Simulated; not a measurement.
Reaction (formal exchange of groups at a B–C bond): `BC=C(C)C` + `C[SiH2][SiH2]S` → `B[SiH](S)[SiH2]C` + isobutene

Gas-phase electronic energies from the program, PBE0-D4/def2-TZVP geometries. CCSD(T)/CBS is the MP2 limit (def2-TZVPP, def2-QZVPP) plus CCSD(T) − MP2 in def2-TZVPP, frozen cores. This one scheme is used for every species. One conformer a species, not always the lowest.

| species | MP2/def2-TZVPP energy (Eh) |
| --- | --- |
| `BC=C(C)C` | -182.21290 |
| `C[SiH2][SiH2]S` | -1018.61834 |
| `B[SiH](S)[SiH2]C` | -1043.95558 |
| `C=C(C)C` | -156.85636 |

Q: Work out ΔE.

A: ΔE = (-1043.95558) + (-156.85636) − (-182.21290) − (-1018.61834) = 0.01930 Eh = +50.7 kJ/mol. CCSD(T)/CBS gives +44.6 kJ/mol.

Largest T1 diagnostic among the species: 0.013.

Wall-clock times of runs on species here: CCSD(T)/def2-TZVPP single point (4 runs), 69 s to 19 min each. They ran on 4 threads of Arm Neoverse V1 or Arm Neoverse V2. Shared hosts; development build.
